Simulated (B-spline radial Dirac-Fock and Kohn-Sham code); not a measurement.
2s emission of No⁵⁺

System: nobelium as No⁵⁺ in the configuration 1s2 2s2 2p6 3s2 3p6 3d10 4s2 4p6 4d10 4f14 5s2 5p6 5d10 5f11 6s2 6p6.

The computed values come from a radial finite-basis atomic code: one-electron (LDA, Dirac) transition rates at Dirac-Fock energies.

| line | multipole | energy (eV) | width (meV) | share (%) |
| --- | --- | --- | --- | --- |
| L1-L3 | E1 | 7380.5 | 418 | 9.88 |
| L1-M2 | E1 | 21991.2 | 1550 | 36.6 |
| L1-M3 | E1 | 23517.9 | 977 | 23.1 |
| L1-M4 | E2 | 24199.5 | 88.9 | 2.10 |
| L1-M5 | E2 | 24485.0 | 131 | 3.11 |
| L1-N2 | E1 | 27335.1 | 429 | 10.2 |
| L1-N3 | E1 | 27756.7 | 333 | 7.88 |
| L1-N4 | E2 | 28081.6 | 16.3 | 0.387 |
| L1-N5 | E2 | 28155.6 | 26.4 | 0.626 |
| L1-N7 | E3 | – | 0.511 | 0.0121 |
| L1-O2 | E1 | 28825.8 | 116 | 2.75 |
| L1-O3 | E1 | 28935.4 | 92.7 | 2.19 |
| L1-O4 | E2 | 29067.0 | 3.45 | 0.0816 |
| L1-O5 | E2 | 29083.4 | 5.65 | 0.134 |
| L1-P2 | E1 | 29202.9 | 22.9 | 0.542 |
| L1-P3 | E1 | 29224.1 | 17.3 | 0.410 |

The listed lines hold 100.0 % of the radiative rate. A dash stands for an energy that rests on an unreliable hole state. The radiative width is 4.23 eV in the length form and 4.27 eV in the velocity form; the two differ because the transition energies are not eigenvalue differences of the potential that gave the orbitals.
